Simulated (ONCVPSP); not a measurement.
**Configuration tests for actinium (Ac) (ONCV)**

actinium (Ac), optimised norm-conserving Vanderbilt (ONCV), made with ONCVPSP 4.0.1 (LDA (Perdew-Zunger), scalar-relativistic). Core [Xe] 4f14, reference 5d10 6s2 6p6 6d1.5 7s1.5. Waves: 6s+7s: rc 2.65 bohr, ncon 3, nbas 7, qcut 5.8 1/bohr, 2 projectors; 6p: rc 2.30 bohr, ncon 4, nbas 8, qcut 4.1 1/bohr, 2 projectors, debl 2.2 Ha; 5d+6d: rc 1.35 bohr, ncon 4, nbas 8, qcut 13.6 1/bohr, 3 projectors, debl 1 Ha; f scattering state at 0.06 Ha: rc 2.75 bohr, ncon 4, nbas 7, qcut 4.6 1/bohr, 3 projectors, debl 2.4 Ha. Local part: polynomial inside 0.95 bohr (lpopt 4, dvloc0 3 Ha). Core correction: polynomial model core, fcfact 0.6.

Energies are relative to the spin-unpolarised reference configuration 5d10 6s2 6p6 6d1.5 7s1.5; without spin polarisation the order of configurations can differ from experiment.

| valence configuration | charge | ΔE all-electron (eV) | error AE − PS (meV) |
| --- | --- | --- | --- |
| 5d10 6s2 6p6 6d1 7s2 | 0 | -0.872 | +1.7 |
| 5d10 6s2 6p6 6d1 7s0 | +2 | 17.113 | -2.9 |
| 5d10 6s2 6p6 6d2 7s1 | 0 | 0.904 | -2.0 |

**Question.** What are ΔE and the potential's error for 5d10 6s2 6p6 6d1 7s1?

**Answer.** ΔE = 5.587 eV all-electron; the error (AE − PS) is +0.2 meV.

Note: ghosts flagged at negative energy: s at -209.9 eV, p at -23.1 eV; GHOST(+) flagged for f at 531.5 eV. A true bound ghost makes a file unfit for plane-wave use.

Timing: the ONCVPSP run behind this took 8.9 s of wall time on one thread (processor not recorded).
